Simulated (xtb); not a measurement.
O4Os, quintet, at a GFN2-xTB geometry of the parent state (such geometries of metal compounds can be far from the true shape) (another spin typed on purpose, not shown lowest).

The xtb input:
```
$ xtb mol.xyz --gfn 0 --chrg 0 --uhf 4 --json

# file mol.xyz
5

Os     0.00000000    -0.00000000     0.00000000
O      1.11279420     0.65835603    -0.97541765
O      0.73850384    -0.82037554     1.18523383
O     -0.93629128    -1.00940387    -0.85302150
O     -0.91500677     1.17142338     0.64320532
```

### Question
Give the total energy at the level GFN0-xTB in xtb 6.7.1.

### Answer
-15.886640 Ha

### Question
Estimate the partial charges in atom order that GFN0-xTB returns for this input.

### Answer
Os1 0.49, O2 -0.12, O3 -0.12, O4 -0.12, O5 -0.12
